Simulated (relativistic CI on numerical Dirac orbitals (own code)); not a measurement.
Sensitivity of the levels of U LXIII to α

Computed by Dirac-Coulomb-Breit CI, orbitals from a KLI potential per configuration, derivatives by finite differences, unscaled Slater integrals, QED left out (own radial code, finite nucleus).

CI space (outside the closed core [Ar] 3d10): 4s2, 4s 4p, 4p2, 4s 4d, 4s 4f, 4d2, 4p 4d, 4f2. Levels of other configurations are missing.

With x = (α/α₀)² − 1 an excitation energy changes as ω = ω₀ + qx; K = 2q/ω₀ is the relative enhancement. Terms are leading LS components, so labels can repeat.

Lowest level 4s2 1S_0.

| Level | ω₀ (cm⁻¹) | q (cm⁻¹) | K |
| --- | --- | --- | --- |
| 4s 4p 3P°_0 | 1076320 | 309300 | 0.575 |
| 4s 4p 3P°_1 | 1166081 | 330500 | 0.567 |
| 4p2 3P_0 | 2445864 | 665500 | 0.544 |
| 4s 4p 3P°_2 | 3657368 | 3.887e+06 | 2.13 |
| 4s 4p 1P°_1 | 3849595 | 3.882e+06 | 2.02 |
| 4p2 3P_1 | 4950539 | 4.221e+06 | 1.71 |
| 4p2 1D_2 | 4964039 | 4.21e+06 | 1.7 |
| 4s 4d 3D_1 | 5472443 | 4.01e+06 | 1.47 |
| 4s 4d 3D_2 | 5531577 | 4.037e+06 | 1.46 |
| 4s 4d 3D_3 | 5997702 | 4.562e+06 | 1.52 |
| 4s 4d 1D_2 | 6096187 | 4.577e+06 | 1.5 |
| 4p 4d 3F°_2 | 6602123 | 4.334e+06 | 1.31 |
| 4p 4d 3D°_1 | 6807045 | 4.354e+06 | 1.28 |
| 4p 4d 3P°_2 | 7239438 | 4.898e+06 | 1.35 |
| 4p 4d 3F°_3 | 7243984 | 4.901e+06 | 1.35 |
| 4p2 3P_2 | 7564323 | 7.764e+06 | 2.05 |
| 4p2 1S_0 | 7657157 | 7.783e+06 | 2.03 |
| 4s 4f 3F°_2 | 7861521 | 4.553e+06 | 1.16 |
| 4s 4f 3F°_3 | 7871041 | 4.58e+06 | 1.16 |
| 4s 4f 3F°_4 | 8010267 | 4.707e+06 | 1.18 |
| 4s 4f 1F°_3 | 8065881 | 4.739e+06 | 1.18 |
| 4p 4d 3D°_2 | 9268654 | 7.912e+06 | 1.71 |
| 4p 4d 3P°_0 | 9306109 | 7.913e+06 | 1.7 |

At this charge energies of transitions that change n are usually good to better than 1 %, and those within a shell (Δn = 0) to a few per cent.
